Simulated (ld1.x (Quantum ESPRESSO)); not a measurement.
# Building the ultrasoft potential for Pu (Z = 94) (PBE, scalar-relativistic).

```
Element                 : Pu
Generator               : ld1.x (Quantum ESPRESSO) 7.5
Type                    : ultrasoft
Functional              : PBE
Relativity              : scalar-relativistic
Frozen core             : [Xe] 4f14
Valence charge          : 26
Reference configuration : 5d10 5f6 6s2 6p6 6d0 7s1.5 7p0 (charge +0.5)
Partial waves           : 6s (bound): rcut 1.80, rcutus 1.85 bohr; 7s (bound): rcut 1.80, rcutus 1.85 bohr; 6p (bound): rcut 2.30, rcutus 2.70 bohr; 7p (bound, empty): rcut 2.30, rcutus 2.70 bohr; 5d (bound): rcut 1.10, rcutus 1.35 bohr; 6d (bound, empty): rcut 1.10, rcutus 1.35 bohr; 5f (bound): rcut 0.90, rcutus 1.10 bohr; 5f channel at 0.8 Ry: rcut 0.90, rcutus 1.10 bohr
Local potential         : all-electron potential smoothed inside 2.50 bohr (lloc = -1)
Core correction         : a·sin(br)/r model core inside 1.10 bohr
Augmentation charge     : PSQ, radius 1.00 bohr
```

All-electron outer shells of the reference configuration (PBE, scalar-relativistic, ld1.x):

```tsv
shell	level (eV)	outermost node (bohr)	outermost maximum (bohr)
5s	-340.26	0.36	0.61
5p	-225.91	0.39	0.67
5d	-108.89	0.41	0.76
6s	-51.98	0.75	1.29
6p	-25.35	0.85	1.56
7s	-6.30	1.69	3.38
5f	-4.90	0.42	0.99
6d	-3.93	1.03	2.42
7p	-2.92	2.17	4.80
```

Q: Does this generation succeed?

A: No. ld1.x (Quantum ESPRESSO) 7.5 stopped with "chargeps: negative rho": the spherical valence density built from the smooth waves and the augmentation charge turned negative at some radius.

The calculation behind this lasted 0.23 s of wall time on one thread (processor not recorded).
